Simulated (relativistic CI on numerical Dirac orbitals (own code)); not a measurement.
**Calculated levels, U⁶⁸⁺**

Computed by Dirac-Coulomb-Breit CI, orbitals from a KLI potential per configuration, QED by a radiative potential, unscaled Slater integrals (own radial code, finite nucleus).

CI space (outside the closed core [Ne]): 3s2 3p6 3d6, 3s2 3p5 3d7, 3s2 3p4 3d8, 3s 3p6 3d7, 3p6 3d8, 3s 3p5 3d8, 3s2 3p6 3d5 4s, 3s2 3p6 3d5 4p, 3s2 3p4 3d7 4s, 3s2 3p6 3d5 4d, 3s2 3p5 3d6 4s, 3s2 3p6 3d5 4f, 3s2 3p6 3d4 4s2, 3s 3p6 3d6 4s, 3p6 3d7 4s, 3s2 3p6 3d5 5s. Levels of other configurations are missing.

The lowest level is 3s2 3p6 3d6 3F_4, with 43 % of that term; Hund's rules for 3s2 3p6 3d6 give 5D with J = 4, of which the calculation keeps J, while another term leads.

```csv
No.,Configuration,Term,J,E (eV),%,Next component (%),jj configuration (%)
1,3s2 3p6 3d6,3F,4,0.000,43,24 5D,3d5/2^2 (99)
2,3s2 3p6 3d6,3P,2,11.387,36,23 3D,3d5/2^2 (99)
3,3s2 3p6 3d6,3P,0,38.501,58,32 1S,3d5/2^2 (98)
4,3s2 3p6 3d6,5D,3,188.486,54,30 3F,3d3/2^3 3d5/2^3 (99)
5,3s2 3p6 3d6,5D,4,188.561,47,23 3H,3d3/2^3 3d5/2^3 (99)
6,3s2 3p6 3d6,5D,1,195.442,40,32 3P,3d3/2^3 3d5/2^3 (99)
7,3s2 3p6 3d6,3H,6,197.851,63,37 1I,3d3/2^3 3d5/2^3 (100)
8,3s2 3p6 3d6,3G,5,198.502,63,37 3H,3d3/2^3 3d5/2^3 (100)
9,3s2 3p6 3d6,3F,2,209.065,46,27 3P,3d3/2^3 3d5/2^3 (99)
10,3s2 3p6 3d6,3D,3,211.062,35,24 3G,3d3/2^3 3d5/2^3 (100)
11,3s2 3p6 3d6,3P,0,222.407,55,40 1S,3d3/2^3 3d5/2^3 (98)
12,3s2 3p6 3d6,1G,4,230.203,49,25 3F,3d3/2^3 3d5/2^3 (99)
13,3s2 3p6 3d6,3P,1,232.495,74,21 3D,3d3/2^3 3d5/2^3 (99)
14,3s2 3p6 3d6,3F,3,233.018,58,36 1F,3d3/2^3 3d5/2^3 (100)
15,3s2 3p6 3d6,1D,2,233.108,29,25 3P,3d3/2^3 3d5/2^3 (98)
16,3s2 3p6 3d6,5D,2,383.196,66,20 3P,3d3/2^2 3d5/2^4 (99)
17,3s2 3p6 3d6,5D,0,386.595,67,31 1S,3d3/2^2 3d5/2^4 (99)
18,3s2 3p6 3d6,3H,4,389.628,42,33 3F,3d3/2^2 3d5/2^4 (100)
19,3s2 3p6 3d6,5D,3,394.008,37,17 3G,3d3/2^2 3d5/2^4 (99)
20,3s2 3p6 3d6,3H,5,395.052,63,37 3G,3d3/2^2 3d5/2^4 (100)
21,3s2 3p6 3d6,1I,6,398.364,63,37 3H,3d3/2^2 3d5/2^4 (100)
22,3s2 3p6 3d6,3F,3,405.495,42,36 3G,3d3/2^2 3d5/2^4 (100)
23,3s2 3p6 3d6,3D,1,407.388,51,38 3P,3d3/2^2 3d5/2^4 (99)
24,3s2 3p6 3d6,1G,4,409.130,48,39 3G,3d3/2^2 3d5/2^4 (99)
25,3s2 3p6 3d6,3F,2,411.979,35,31 3P,3d3/2^2 3d5/2^4 (99)
26,3s2 3p6 3d6,3F,2,428.339,63,22 3P,3d3/2^2 3d5/2^4 (99)
27,3s2 3p6 3d6,3F,4,435.021,62,33 1G,3d3/2^2 3d5/2^4 (100)
28,3s2 3p6 3d6,1D,2,457.643,72,13 3P,3d3/2^2 3d5/2^4 (99)
29,3s2 3p6 3d6,1S,0,482.878,77,22 3P,3d3/2^2 3d5/2^4 (99)
30,3s2 3p6 3d6,3P,1,586.446,56,44 5D,3d3/2 3d5/2^5 (100)
```

Energies count from the lowest computed level. Filled j subshells are mostly left out of the jj labels.

The mean weight of the leading LS term, summed over parents, in these 30 levels is 53 %, and that of the leading jj configuration (from the same eigenvectors) 99 %, so the LS labels are nominal.

At this charge energies of transitions that change n are usually good to better than 1 %, and those within a shell (Δn = 0) to a few per cent.

LS names give the leading component of a level, which can be under half, so a name can repeat, a term be missing and a line seem to break the LS rules.

Run time: the run behind this took 1.8 s of wall time on one thread (processor not recorded).
